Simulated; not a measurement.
Neutral promethium, 61 electrons, occupied as [Kr] 4d10 4f5 5s2 5p5 6s2 5d1 (not the ground configuration).

All-electron calculation, Dirac Kohn-Sham, exchange-only LDA, spin-unpolarised, spherical densities, point nucleus; open shells are shared between the two j in proportion to 2j + 1. Program: a radial shooting solver on a logarithmic mesh with Libxc functionals.

Energy parts (eV):
total: -272475.67
kinetic: 294722.44
electron-nucleus: -667019.10
Hartree: 105707.99
exchange: -5887.01

Orbitals (lengths in bohr, moments of r in powers of bohr):
orbital     occ.  eigenvalue (eV)      <r>
1s1/2          2        -44937.48  0.02319
2s1/2          2        -7304.721  0.09852
2p1/2          2        -6920.076  0.08248
2p3/2          4        -6360.524  0.08899
3s1/2          2        -1593.166   0.2605
3p1/2          2        -1427.956   0.2500
3p3/2          4        -1315.506   0.2626
3d3/2          4        -1027.402   0.2340
3d5/2          6        -1003.008   0.2380
4s1/2          2        -317.3260   0.5933
4p1/2          2        -254.5106   0.6084
4p3/2          4        -229.8281   0.6374
4d3/2          4        -126.3679   0.6831
4d5/2          6        -121.9849   0.6934
5s1/2          2         -43.0609    1.431
5p1/2    1.66667         -26.0223    1.612
5p3/2    3.33333         -22.6079    1.706
4f5/2    2.14286          -3.8241    1.023
4f7/2    2.85714          -3.3441    1.040
6s1/2          2          -3.2641    4.234
5d3/2        0.4          -2.0781    2.960
5d5/2        0.6          -1.8634    3.059
6p1/2          0          -0.9208    5.919
6p3/2          0          -0.7348    6.364

The highest occupied level is 5d5/2 at -1.863 eV. The density falls to 0.001 e/bohr^3 at r = 5.38 bohr. Summed over all electrons, <r^2> = 90.42 bohr^2, which gives a Langevin (diamagnetic) susceptibility term of -71.6 x 10^-6 cm^3/mol.

Run on one thread of a shared host, so times are rough (Intel(R) Xeon(R) Platinum 8375C CPU @ 2.90GHz): 0.19 s of CPU time, 0.19 s wall, 13 iterations on 2728 mesh points.
